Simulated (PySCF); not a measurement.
Basis-set dependence of population analyses: `[CH3][Ge@H]1[CH2][SiH2][NH]1`

C2H9GeNSi.
SMILES with atom numbers: `[CH3:1][Ge@H:2]1[CH2:3][SiH2:4][NH:5]1` (hydrogens: H6, H7, H8 on C1; H9 on Ge2; H10, H11 on C3; H12, H13 on Si4; H14 on N5)

Geometry (PBE0-D3(BJ)/def2-SVP, Å), atoms numbered from 1 in this order:
```
atom  x, y, z in Å
C1     2.0511   -0.0446    0.8746
Ge2    0.6390   -0.5032   -0.3860
C3    -1.1402   -0.9008    0.3769
Si4   -1.7747    0.6801   -0.4602
N5    -0.2003    0.9706   -1.1443
H6     2.4362   -0.9509    1.3670
H7     1.6649    0.6423    1.6412
H8     2.8870    0.4445    0.3524
H9     1.1627   -1.5174   -1.4319
H10   -1.5854   -1.8344    0.0031
H11   -1.1694   -0.9054    1.4762
H12   -2.8791    0.4623   -1.4523
H13   -2.2635    1.7303    0.4949
H14    0.1652    1.7112   -1.7285
```

PBE0 throughout (PySCF), one geometry, spherical d and f functions. Isolated species at its PBE0-D3(BJ)/def2-SVP geometry, gas phase. The calculation is non-relativistic, for germanium too. Atoms taken as equivalent share a column and are averaged. The first 7 of 12 kinds of atom are listed.

Mulliken charges (e):

```json
{"basis": "STO-3G", "functions": "51", "C1": "-0.378", "Ge2": "+0.615", "C3": "-0.439", "Si4": "+0.697", "N5": "-0.629", "H6/H7/H8": "+0.074", "H9": "-0.098"}
{"basis": "pcSseg-0", "functions": "83", "C1": "-1.141", "Ge2": "+1.260", "C3": "-1.396", "Si4": "+1.091", "N5": "-1.210", "H6/H7/H8": "+0.257", "H9": "-0.066"}
{"basis": "6-31G", "functions": "85", "C1": "-0.760", "Ge2": "+0.867", "C3": "-0.901", "Si4": "+0.911", "N5": "-1.077", "H6/H7/H8": "+0.192", "H9": "-0.095"}
{"basis": "6-31G*", "functions": "110", "C1": "-0.662", "Ge2": "+0.370", "C3": "-0.674", "Si4": "+0.615", "N5": "-0.786", "H6/H7/H8": "+0.195", "H9": "+0.009"}
{"basis": "cc-pVDZ", "functions": "132", "C1": "-0.288", "Ge2": "+0.521", "C3": "-0.372", "Si4": "+0.392", "N5": "-0.458", "H6/H7/H8": "+0.067", "H9": "-0.069"}
{"basis": "def2-SVP", "functions": "137", "C1": "-0.316", "Ge2": "+0.564", "C3": "-0.491", "Si4": "+0.559", "N5": "-0.555", "H6/H7/H8": "+0.074", "H9": "-0.091"}
{"basis": "aug-cc-pVDZ", "functions": "213", "C1": "+0.353", "Ge2": "+0.958", "C3": "+0.293", "Si4": "-0.253", "N5": "-0.610", "H6/H7/H8": "-0.265", "H9": "+0.221"}
{"basis": "def2-TZVP", "functions": "232", "C1": "-0.492", "Ge2": "+0.454", "C3": "-0.511", "Si4": "+0.353", "N5": "-0.606", "H6/H7/H8": "+0.143", "H9": "-0.023"}
{"basis": "cc-pVTZ", "functions": "293", "C1": "-0.407", "Ge2": "+0.518", "C3": "-0.411", "Si4": "+0.300", "N5": "-0.404", "H6/H7/H8": "+0.103", "H9": "-0.107"}
```

IAO charges (e):

```tsv
basis	functions	C1	Ge2	C3	Si4	N5	H6/H7/H8	H9
STO-3G	51	-0.657	+0.960	-0.758	+0.829	-0.805	+0.132	-0.133
pcSseg-0	83	-0.707	+0.880	-0.810	+0.763	-0.865	+0.162	-0.103
6-31G	85	-0.707	+0.875	-0.791	+0.743	-0.872	+0.163	-0.105
6-31G*	110	-0.680	+0.870	-0.792	+0.867	-0.890	+0.154	-0.107
cc-pVDZ	132	-0.686	+0.891	-0.794	+0.860	-0.886	+0.154	-0.117
def2-SVP	137	-0.676	+0.898	-0.795	+0.879	-0.886	+0.151	-0.120
aug-cc-pVDZ	213	-0.699	+0.899	-0.805	+0.864	-0.909	+0.158	-0.116
def2-TZVP	232	-0.707	+0.919	-0.825	+0.909	-0.923	+0.159	-0.120
cc-pVTZ	293	-0.708	+0.917	-0.822	+0.894	-0.918	+0.159	-0.119
```

Hirshfeld charges (e):

```tsv
basis	functions	C1	Ge2	C3	Si4	N5	H6/H7/H8	H9
STO-3G	51	-0.118	+0.376	-0.179	+0.427	-0.372	+0.013	-0.074
pcSseg-0	83	-0.196	+0.438	-0.244	+0.361	-0.356	+0.037	-0.086
6-31G	85	-0.194	+0.401	-0.243	+0.340	-0.371	+0.044	-0.084
6-31G*	110	-0.186	+0.358	-0.233	+0.318	-0.342	+0.045	-0.073
cc-pVDZ	132	-0.199	+0.404	-0.244	+0.336	-0.334	+0.042	-0.084
def2-SVP	137	-0.202	+0.403	-0.247	+0.342	-0.334	+0.043	-0.083
aug-cc-pVDZ	213	-0.215	+0.424	-0.261	+0.349	-0.359	+0.045	-0.079
def2-TZVP	232	-0.207	+0.415	-0.254	+0.339	-0.350	+0.044	-0.079
cc-pVTZ	293	-0.211	+0.419	-0.255	+0.341	-0.350	+0.045	-0.082
```

Some averages cover members that differ in this geometry, most widely: H6/H7/H8, Mulliken in aug-cc-pVDZ -0.280 to -0.250 e.

Question: Which scheme is steadiest as the basis changes?

Answer: Largest range over the bases for any column: Hirshfeld 0.11 e, IAO 0.17 e, Mulliken 1.69 e. Hirshfeld charges move least and Mulliken charges most, counted in e. Without the minimal STO-3G basis the ranges are Hirshfeld 0.08, IAO 0.17, Mulliken 1.69 e.

Question: How much do the charges still move between the two largest bases, def2-TZVP and cc-pVTZ?

Answer: At most, over all atoms: Mulliken 0.203 e, IAO 0.015 e, Hirshfeld 0.004 e.

Question: What do the same runs give for the total energy, the frontier levels and the dipole moment?

Answer: 
| basis | energy (Eh) | HOMO (eV) | LUMO (eV) | μ (D) |
| --- | --- | --- | --- | --- |
| STO-3G | -2473.4804 | -2.86 | 5.89 | 0.44 |
| pcSseg-0 | -2499.3347 | -6.72 | 0.32 | 1.07 |
| 6-31G | -2501.9205 | -6.50 | 0.32 | 1.21 |
| 6-31G* | -2502.0483 | -6.65 | 0.35 | 1.30 |
| cc-pVDZ | -2502.3253 | -6.70 | 0.41 | 1.32 |
| def2-SVP | -2501.9112 | -6.79 | 0.43 | 1.31 |
| aug-cc-pVDZ | -2502.3398 | -6.85 | -0.29 | 1.27 |
| def2-TZVP | -2502.4290 | -6.90 | 0.06 | 1.32 |
| cc-pVTZ | -2502.4654 | -6.88 | 0.11 | 1.30 |

The dipole is fixed by the density alone, so its range of 0.88 D shows that the density itself changes with the basis, not only its division among atoms.

Run times: 9 timed runs behind this (inputs of 14 atoms) took 5.5 to 60 s of wall time each (median 16 s), on one thread of Arm Neoverse V1. For example: PBE0/STO-3G NMR shielding, 5.5 s; PBE0/6-31G NMR shielding, 11 s; PBE0/6-31G* NMR shielding, 14 s; PBE0/cc-pVDZ NMR shielding, 18 s; PBE0/aug-cc-pVDZ NMR shielding, 35 s; PBE0/cc-pVTZ NMR shielding, 60 s. Each time covers all that its run computed. The hosts were shared, so the times are rough.
